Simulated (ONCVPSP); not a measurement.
Building the ONCV potential for H (PBE, scalar-relativistic).

* Element: H (Z = 1)
* Generator: ONCVPSP 4.0.1
* Type: optimised norm-conserving Vanderbilt (ONCV)
* Functional: PBE
* Relativity: scalar-relativistic
* Frozen core: none
* Valence charge: 1
* Reference configuration: 1s0.5 (charge +0.5)
* Partial waves: 1s: rc 1.15 bohr, ncon 5, nbas 9, qcut 5.9 1/bohr, 3 projectors, debl 3.9 Ha; p scattering state at 0.18 Ha: rc 1.15 bohr, ncon 4, nbas 7, qcut 7 1/bohr, 1 projector
* Local potential: polynomial inside 0.85 bohr (lpopt 5, dvloc0 0 Ha)
* Core correction: none

(1) Estimate the cutoffs (Ha) at which the residual kinetic energy of the hardest occupied pseudo-wave falls to 1 and 0.1 mHa per electron.

(2) Does the potential have ghost states?

Answers

(1) 16 Ha and 81 Ha.

(2) No bound ghost flagged; no localised positive-energy state flagged.

Cost: the ONCVPSP run behind this needed 2 s of wall time on one thread (processor not recorded).
